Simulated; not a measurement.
Values are calculated unless marked as measured or tabulated.
Q: The livermorium ion Lv9+ is in [Rn] 5f14 6d7. Code: a radial shooting solver on a logarithmic mesh with Libxc functionals. Model: scalar-relativistic Kohn-Sham, BLYP, spin-polarised, spherical densities, finite nucleus; Fermi nuclear charge, rms radius of each element as measured or else 0.836 A^(1/3) + 0.57 fm. Open shells are filled with parallel spins first. One electron is removed from 6p, 6d, 5f, 6s in turn, with full relaxation. Which removal costs least, and what does each cost?

A: 6d 146.16 eV; 6p 221.11 eV; 5f 261.21 eV; 6s 322.12 eV. The 6d electron leaves first.

Cost: 5 timed runs behind this took 0.33 to 0.36 s of wall time each (median 0.35 s), on one thread (processor not recorded).
